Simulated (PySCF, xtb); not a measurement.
bifluoride (F2H), SMILES F.[F-] (of its parts, which are bonded in the computed structure), charge -1, multiplicity 1.

GFN2-xTB run with xtb 6.7.1 at its own geometry gives an orbital gap of 17.44 eV.

Geometry: PBE-D3(BJ)/def2-TZVPD.

### Question
What does M06-2X/def2-TZVPD in PySCF give? (The exact figures need the calculation; the answer reports its results.)

### Answer
gap 10.57 eV (levels -4.88 and 5.69 eV).
